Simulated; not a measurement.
Reaction (cleavage of the B–B bond): `C#CBBC` + `BNC` → `BN(C)BC` + `BC#C`

Computed with an electronic-structure code on PBE0-D4/def2-TZVP structures; ΔE is electronic, products minus reactants. CBS: MP2 limit from def2 TZ/QZ plus the TZ coupled-cluster correction, frozen cores. Functionals use def2-TZVPP. B3LYP here is the variant with VWN-RPA as its local correlation; programs differ in this. Each species was taken in one conformer, which may not be the lowest.

| level | ΔE (kcal/mol) |
| --- | --- |
| r2SCAN-D4 | -22.0 |
| PBE0-D4 | -21.8 |
| B3LYP-D4 | -23.3 |
| PBE0 | -21.1 |
| B3LYP | -22.0 |
| CCSD(T)/def2-TZVPP | -25.2 |
| HF/def2-QZVPP | -25.5 |
| CCSD/CBS(def2) | -24.7 |

(1) What does CCSD(T)/CBS give? (An estimate is asked.)

Largest T1 diagnostic among the species: 0.014.

Results:

(1) The program gave: -24.9 kcal/mol. The listed levels differ from it by 2.9, 3.1, 1.6, 3.8, 2.9, -0.3, -0.6, 0.2 kcal/mol.

From PBE to PBE0 (25 % exact exchange), in def2-TZVPP and without D4, ΔE moves by −1.7 kcal/mol. The D4 term adds −1.3 kcal/mol with B3LYP and −0.7 kcal/mol with PBE0; it sums over pairs of atoms, weighted by their polarisabilities, and B3LYP, whose exchange is more repulsive, gets the larger term.

CCSD(T)/CBS has its own doubt, a few kJ/mol and more with outer-core shells, so smaller differences from it don't rank the levels.

Wall times of runs on species here (6 to 14 atoms): PBE0-D4/def2-TZVPP single point (4 runs), 0.85 to 7.5 s each; PBE0-D4/def2-TZVP vibrational analysis (2 runs), 28 s to 7.4 min each. They ran on 2 to 4 threads of various Arm Neoverse and Intel Xeon processors (where recorded). Some hosts were shared, and the program was a development build.
